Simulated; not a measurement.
Saddle point of CH5FOSi, singlet (CH₅FOSi ([CH3][O][SiH2][F]) → CH₄OSi ([CH2]1[O][SiH2]1) + HF; bonds formed: Si1–C4, F2–H5; bonds broken: Si1–F2, C4–H5), PBE0-D4/def2-TZVP structure:

Si1  (-0.804, -0.367, 0.298)
F2  (-0.464, 1.603, 0.847)
O3  (0.128, -1.400, -0.587)
C4  (0.903, -0.147, -0.543)
H5  (0.291, 1.085, 0.245)
H6  (-0.905, -0.767, 1.711)
H7  (-2.043, 0.014, -0.397)
H8  (1.855, -0.289, -0.033)
H9  (1.038, 0.269, -1.542)
(Å)

Energies are electronic, without zero-point energy. Barriers and step energies count from the start structure reached by relaxing down the imaginary mode; all methods use the PBE0-D4 structures, on which another method's saddle can fall below an end. Computed with an electronic-structure code (basis: def2-TZVPP, with def2-QZVPP for the basis limit); correlated methods freeze the cores. B3LYP uses VWN-RPA correlation. Extrapolation: Hartree–Fock as exp(−7.88 √X), correlation as X^−2.97.

```tsv
method	barrier (eV)	step energy (eV)
SPW92	?	3.115
PBE-D4	3.354	3.019
BLYP-D4	3.647	3.200
r2SCAN-D4	?	3.290
B97M-V	3.867	3.361
PBE0-D4	3.656	3.231
B3LYP-D4	3.870	3.371
r2SCAN0-D4	3.851	3.412
BHLYP-D4	4.227	3.635
CAM-B3LYP-D4	3.946	3.488
wB97X-V	3.834	3.386
wB97M-V	3.778	3.352
B2PLYP	3.914	3.401
PBE-QIDH	3.865	3.389
RPA on PBE	3.851	3.309
HF	4.817	3.905
MP2	?	3.367
CCSD	4.078	3.455
CCSD(T)	3.921	3.363
```

(1) Fill in the withheld barriers. (Judge from chemistry; the value comes from the calculation.)

T1 diagnostic: at most 0.014.

## Answers

(1) Computed: MP2 3.859; r2SCAN-D4 3.660; SPW92 3.204 eV. Each is the energy of the saddle less that of the start structure, by the same method.

For comparison, the barrier by CCSD(T) at an estimated basis limit (MP2 extrapolated from triple and quadruple zeta, plus CCSD(T) − MP2 in triple zeta) is 3.903 eV.

Labels in which every atom is bracketed show which atoms are joined, not bond orders.

For scale, one of the runs: CCSD(T)/def2-TZVPP, 205 basis functions, launched by `dft run in.yaml --threads 4 --pin off --events-out ev --progress --plain --max-ram 9574MiB`. The run took 44 s on 4 CPU threads of an Arm Neoverse V1 (shared host), with 2.7 GiB of host memory at its peak.
